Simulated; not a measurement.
Reaction (formal exchange of groups at the Si–H bond): `B1[SiH2]S1` + `CCOC(=O)CC` → `C[SiH]1BS1` + `CCC(=O)OC`

Gas-phase electronic energies from the program, PBE0-D4/def2-TZVP geometries. CCSD(T)/CBS is the MP2 limit (def2-TZVPP, def2-QZVPP) plus CCSD(T) − MP2 in def2-TZVPP, frozen cores. DFT in def2-TZVPP. B3LYP here is the variant with VWN-RPA as its local correlation; programs differ in this. One conformer a species, not always the lowest.

```csv
level,ΔE (kJ/mol),difference from CCSD(T)/CBS
PBE-D4,-35.7,-1.8
r2SCAN-D4,-36.3,-2.4
PBE0-D4,-35.7,-1.8
B3LYP-D4,-34.7,-0.8
ωB97X-V,-32.8,1.1
ωB97M-V,-35.2,-1.3
B2PLYP,-34.9,-1.0
PBE,-35.9,-2.0
r2SCAN,-36.6,-2.7
PBE0,-35.8,-1.9
B3LYP,-34.8,-0.9
HF/def2-TZVPP,-31.3,2.6
MP2/def2-TZVPP,-36.0,-2.1
SCS-MP2/def2-TZVPP,-33.6,0.3
CCSD/def2-TZVPP,-32.3,1.6
CCSD(T)/def2-TZVPP,-32.3,1.6
HF/def2-QZVPP,-31.6,2.3
MP2/def2-QZVPP,-37.0,-3.1
SCS-MP2/def2-QZVPP,-34.7,-0.8
HF/CBS(def2),-31.6,2.3
MP2/CBS(def2),-37.6,-3.7
CCSD/CBS(def2),-33.9,0.0
CCSD(T)/CBS,-33.9,0
```

Largest T1 diagnostic among the species: 0.017.

CCSD(T)/CBS has its own doubt, a few kJ/mol and more with outer-core shells, so smaller differences from it don't rank the levels.

Wall times of runs on species here: PBE0-D4/def2-TZVP vibrational analysis (3 runs), 49 s to 2.2 min each. They ran on 2 threads of Arm Neoverse V1 or Arm Neoverse V2 (where recorded), plus one NVIDIA H100 GPU for one of the runs. Some shared hosts and GPUs; development build.
